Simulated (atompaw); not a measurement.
LDA (PW92) PAW (atompaw) dataset for thallium (Tl), scalar-relativistic all-electron reference.

Tl, PAW, made with atompaw 4.2.0.5 (LDA (PW92), scalar-relativistic). Core [Xe] 4f14 5d10, reference 6s2 6p1. Waves: 6s (bound); 6s channel at -0.1 Ry; 6p (bound); 6p channel at 0.3 Ry. Local part: troulliermartins scheme with l = 2 at 0 Ry, radius 2.05 bohr. Core correction: smooth core density matched at 1.60 bohr. Augmentation charge: besselshape compensation charge, radius 2.70 bohr; PAW radius 2.95 bohr; waves and projectors: bloechl.

All-electron outer shells of the reference configuration (LDA (PW92), scalar-relativistic, ld1.x):

```tsv
shell	level (eV)	outermost node (bohr)	outermost maximum (bohr)
5p	-76.26	0.50	0.90
5d	-15.62	0.53	1.11
6s	-9.83	1.04	2.08
6p	-2.58	1.23	2.91
```

Is a potential produced?

No. atompaw 4.2.0.5 stopped with "atompaw: terminating projector 1008": the iteration for the Blöchl projector did not settle.

Timing: the atompaw run behind this lasted 12 s of wall time on one thread (processor not recorded).
